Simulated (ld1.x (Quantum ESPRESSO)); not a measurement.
**Building the RRKJ potential for platinum (PBE, fully relativistic).**

platinum, norm-conserving RRKJ (Kleinman–Bylander form), made with ld1.x (Quantum ESPRESSO) 7.5 (PBE, fully relativistic). Core [Xe] 4f14, reference 5d9 6s1 6p0. Waves: 6s (bound): rc 2.20 bohr; 6p (bound, empty): rc 3.70 bohr; 5f channel at 0.1 Ry: rc 3.80 bohr; 5d (bound): rc 1.95 bohr. Local part: the d channel. Core correction: Bessel-smoothed model core inside 1.05 bohr.

Open shells are filled in proportion to 2j + 1 (rel_dist='average').

All-electron outer shells of the reference configuration (PBE, scalar-relativistic, ld1.x):

| shell | level (eV) | outermost node (bohr) | outermost maximum (bohr) |
| --- | --- | --- | --- |
| 4f | -70.08 | – | 0.38 |
| 5p | -56.02 | 0.53 | 0.98 |
| 5d | -6.14 | 0.57 | 1.26 |
| 6s | -5.66 | 1.14 | 2.38 |
| 6p | -0.84 | 1.36 | 3.69 |

(1) Is a potential produced?

Answers

(1) No. ld1.x (Quantum ESPRESSO) 7.5 stopped with "compute_phi: phi has nodes before r_c": the RRKJ expansion in Bessel functions gave a pseudo-wave with a node inside its radius. Before that it printed "This function has    1 nodes for 0 < r <    2.211".

The run behind this lasted 0.23 s of wall time on one thread (processor not recorded).
